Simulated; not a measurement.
Energy difference R1 → P1 + P2, each structure at its B3LYP-D3(BJ)/def2-TZVP stationary point, reached from a drawn start (curvature not checked).
R1, F4MoO (SMILES [O]=[Mo]([F])([F])([F])[F]) (charge 0, multiplicity 1):
```csv
atom,x (Å),y (Å),z (Å)
Mo,0.0507,-0.0005,0.0000
F,-0.4375,0.0092,1.7800
F,-0.4373,-0.0021,-1.7801
O,1.7025,-0.0135,0.0000
F,-0.4249,1.7828,-0.0056
F,-0.4533,-1.7760,0.0057
```
P1, F3MoO (SMILES [O]=[Mo]([F])([F])[F]) (charge 0, multiplicity 2):
```xyz
5

Mo     0.018     0.164     0.017
O      1.061     0.935     1.056
F      0.987    -1.107    -0.944
F     -1.113     1.099    -1.123
F     -0.954    -1.092     0.994
```
P2: F atom, charge 0, multiplicity 2.

P less R. No zero-point or thermal terms; singlets are restricted closed shells; open shells are unrestricted; no spin–orbit coupling. The spin states of the d-block species are the ones drawn and need not be the lowest.

Correlated levels freeze the cores.

Codes used: unnamed code (Gaussian orbitals). Each number belongs to the level named beside it. Elements past Kr take the def2 small-core potentials, without spin–orbit coupling.

Task: Estimate the reaction energy that SCS-MP2/def2-TZVPP returns for this input.

Result: 461 kJ/mol

Task: What is the computed reaction energy (HF/def2-SVP)?

Result: 138 kJ/mol

Task: Give the reaction energy at the level B3LYP/def2-TZVPP.

Result: 434 kJ/mol

The program is a quantum-chemistry and plane-wave code.
